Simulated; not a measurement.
Intended: H$_{5}$B$_{3}$N$_{3}$ (SMILES B1[N]BNBN1), doublet, geometry from GFN2-xTB, MP2/STO-3G run with an electronic-structure code.

Here is a job for the program.
Input:
```yaml
crystal:
  periodic: [false, false, false]
  atoms:
    - {symbol: B, position_ang: [-0.91062503, 1.13149532, 0.29076823]}
    - {symbol: N, position_ang: [-1.37695949, -0.12573446, 0.01619112]}
    - {symbol: B, position_ang: [-0.69719392, -1.27831028, -0.27186253]}
    - {symbol: N, position_ang: [0.73883889, -1.11549616, -0.28144257]}
    - {symbol: B, position_ang: [1.35780215, 0.12398515, -0.01596586]}
    - {symbol: N, position_ang: [0.53097538, 1.23144686, 0.26651132]}
    - {symbol: H, position_ang: [-1.57325668, 2.06827039, 0.52850262]}
    - {symbol: H, position_ang: [-1.18458869, -2.32009784, -0.49607420]}
    - {symbol: H, position_ang: [1.29505236, -1.93143915, -0.48782490]}
    - {symbol: H, position_ang: [2.52800212, 0.23083975, -0.02972578]}
    - {symbol: H, position_ang: [0.93489140, 2.13506227, 0.46160388]}
basis:
  gaussian:
    orbitals: STO-3G
magnetization: {spin_polarized: true, initial_magnetization: 1}
correlation: {method: mp2}
accuracy: tight
```

What the program printed (banner, timings and long lists left out):

```
Error: YAML parse error: error: line 20 column 1: unknown variant `tight`, expected one of low, medium, high
  --> <input>:20:1
   |
18 | magnetization: {spin_polarized: true, initial_magnetization: 1}
19 | correlation: {method: mp2}
20 | accuracy: tight
   | ^ unknown variant `tight`, expected one of low, medium, high
```

Task: What went wrong, and how is it mended?

Result: accuracy has a value that isn't offered. The program stops before any SCF cycle: `Error: YAML parse error: error: line 20 column 1: unknown variant 'tight', expected one of low, medium, high`. Mend: low, medium or high.
```diff
 correlation: {method: mp2}
-accuracy: tight
```
The mended run converges to -237.74388 Eh.
